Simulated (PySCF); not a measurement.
Molecule: SMILES Fc1nccn1[SiH2]Cl, C₃H₄ClFN₂Si.

Geometry (Å), atoms numbered from 1 in this order:
```xyz
12

F    -0.1804    1.9374   -1.3507
C    -0.7121    0.9587   -0.6339
N    -1.9677    0.7783   -0.4208
C    -2.0143   -0.3456    0.3643
C    -0.7597   -0.8055    0.5955
N     0.1129    0.0458   -0.0565
Si    1.8686    0.0654   -0.1583
Cl    2.4991   -1.4970    0.9122
H    -2.9562   -0.7289    0.6983
H    -0.3990   -1.6440    1.1525
H     2.2067   -0.0865   -1.5664
H     2.3032    1.3214    0.4378
```

Frames of a GFN2-xTB Langevin trajectory at 300 K; GIAO PBE0/pcSseg-1 shieldings in PySCF 2.14, gas phase, non-relativistic; equivalent atoms averaged within each frame.

Referencing at the same level of theory: ¹⁹F (σref 170.95) against CFCl3; TMS for ¹³C (σref 186.93), ²⁹Si (σref 349.16), ¹H (σref 31.72); ¹⁵N (σref 267.73) vs NH3; ³⁵Cl (σref 949.78) against HCl. The references are static minima.

Problem. How do the shifts (ppm) fluctuate along the trajectory?

Solution. 
```
         time (fs)      F1     C2     C4     C5     N3     N6    Si7  Cl8    H9   H10
               250  -122.1  157.8  135.4  118.8  263.5  157.8  -19.5  -28  6.82  6.51
               425  -119.9  159.1  136.0  115.6  262.9  158.5  -22.5  -22  7.23  6.52
               625  -102.1  162.3  130.2  124.5  262.2  180.0  -26.0   16  6.94  6.90
               800  -115.6  161.0  138.8  121.8  267.6  177.4  -27.1   14  7.67  6.67
              1000  -116.6  157.3  128.4  118.5  260.3  164.9  -28.0   70  7.28  6.03
    mean of frames  -115.3  159.5  133.8  119.8  263.3  167.7  -24.6   10  7.19  6.53
standard deviation     7.8    2.1    4.3    3.4    2.7   10.4    3.5   39  0.33  0.32
```

5 frames give an uncertainty of the mean of about the standard deviation over 2.2 at best, since frames this close in time may not be independent; classical motion lacks zero-point vibration, and the reference would need the same averaging.

Time and hardware: 5 timed runs behind this (PBE0/pcSseg-1 NMR shielding; inputs of 12 atoms) needed 46 to 55 s of wall time each (median 51 s), on one thread (processor not recorded).
